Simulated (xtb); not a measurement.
C₃H₁₂AsGa, charge +1, doublet, at the geometry of the source list (GFN-xTB shapes and energies of metal compounds can be far from the true ones) (a state made from the parent by changing its charge; the spin is typed, not shown lowest). Base run: GFN0-xTB (xtb).

Geometry (Å):
```xyz
17

Ga    -0.5499     0.3984     0.5130
C      0.1250     2.2383    -0.0698
H      0.9854     2.1462    -0.7405
H      0.4424     2.8414     0.7866
H     -0.6478     2.8021    -0.6022
C      0.2278    -0.4934     2.1802
H      0.5952     0.2451     2.8997
H      1.0695    -1.1434     1.9195
H     -0.5169    -1.1111     2.6918
C     -2.1428    -0.4476    -0.4504
H     -2.8817     0.3063    -0.7400
H     -2.6524    -1.1848     0.1783
H     -1.8233    -0.9579    -1.3651
As     1.5356    -1.0899    -1.3922
H      2.2120    -0.5112    -2.5966
H      1.1922    -2.3006    -2.2010
H      2.8298    -1.7379    -1.0112
```
Charge +1, spin multiplicity 2.
All else is at xtb's defaults.
Base energy -14.94621 Eh.

Each row names what was changed in the base input (with any setting that the change needs).

```csv
change,ΔE vs base (mEh)
base,0.000
acc = 0.0001,0.000
etemp = 3000,-12.062
```
